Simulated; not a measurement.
Series InH2X: PBE-D4/def2-SVP single points on relaxed structures, gas phase. Core potentials for I, In, no spin–orbit coupling. Binding counts from free atoms in the multiplicity of their measured ground term, without zero-point energy. The structures are stationary points that may keep the symmetry of their start.

```
            species  atoms    state             geometry  HOMO (eV)  LUMO (eV)  gap (eV)  binding per atom (eV)  point group (within 0.1 Å)
              InH2F      4  singlet    PBE0-D4/def2-TZVP      -6.97      -2.42      4.55                   2.33                         C2v
              InH2I      4  singlet  r2SCAN-D4/def2-TZVP      -6.08      -2.74      3.35                   1.87                         C2v
             InH2Br      4  singlet  r2SCAN-D4/def2-TZVP      -6.43      -2.66      3.77                   1.99                         C2v
   InH2(OH) (InOH3)      5  singlet     PBE-D4/def2-TZVP      -6.37      -2.09      4.27                   2.57                          Cs
  InH2(CN) (CH2InN)      5  singlet     PBE-D4/def2-TZVP      -7.63      -3.29      4.34                   3.43                         C2v
InH2(NCS) (CH2InNS)      6  singlet   r2SCAN-D4/def2-SVP      -5.54      -2.98      2.56                   3.52                           –
  InH2(NH2) (InNH4)      6  singlet   B3LYP-D4/def2-TZVP      -5.44      -1.65      3.80                   2.59                         C2v
     InH2Me (CH5In)      7  singlet    PBE0-D4/def2-TZVP      -6.37      -2.23      4.14                   2.91                           –
InH2(CF3) (CH2F3In)      7  singlet     PBE0-D4/def2-SVP      -6.53      -2.89      3.64                   3.36                           –
 InH2(OMe) (CH5InO)      8  singlet   B3LYP-D4/def2-TZVP      -5.71      -2.12      3.59                   3.19                          Cs
```

Question: Estimate the rows for InH2Cl (singlet, PBE0-D4/def2-TZVP geometry); InH2(NCO) (CH2InNO) (singlet, PBE0-D4/def2-SVP geometry); InH2(CCH) (C2H3In) (singlet, PBE-D4/def2-TZVP geometry); InH2(SiH3) (InSiH5) (singlet, PBE-D4/def2-TZVP geometry).

Answer: 
```csv
species,atoms,state,geometry,HOMO (eV),LUMO (eV),gap (eV),binding per atom (eV),point group (within 0.1 Å)
InH2Cl,4,singlet,PBE0-D4/def2-TZVP,-6.68,-2.58,4.10,2.10,C2v
InH2(NCO) (CH2InNO),6,singlet,PBE0-D4/def2-SVP,-6.29,-2.76,3.53,3.93,–
InH2(CCH) (C2H3In),6,singlet,PBE-D4/def2-TZVP,-6.46,-2.69,3.77,3.47,C2v
InH2(SiH3) (InSiH5),7,singlet,PBE-D4/def2-TZVP,-6.34,-2.83,3.51,2.35,Cs
```

The gap (eV) runs from 2.56 (InH2(NCS)) to 4.55 (InH2F).

Run times: 42 of the runs behind this (inputs of 4 to 8 atoms) needed 0.25 to 9 s of wall time each (median 1.1 s), on 4 threads of Arm Neoverse V1 or Arm Neoverse V2. For example: PBE-D4/def2-SVP single point (14 runs, 4 to 8 atoms), 0.25 to 0.6 s each; PBE0-D4/def2-TZVP single point (14 runs, 4 to 8 atoms), 0.65 to 2.3 s each; PBE0-D4/def2-TZVP relaxation (3 runs, 4 to 7 atoms), 2.8 to 3.7 s each; r2SCAN-D4/def2-TZVP relaxation (2 runs, 4 atoms), 3.7 to 4.6 s each; B3LYP-D4/def2-TZVP relaxation (2 runs, 6 to 8 atoms), 6 to 7.5 s each; r2SCAN-D4/def2-SVP relaxation (6 atoms), 9 s. Launch command: `dft run in.yaml --threads 4 --pin off --events-out ev --progress --plain --max-ram 3916MiB`. Each time covers all that its run computed. The hosts were shared, so the times are rough. The program was a development build.
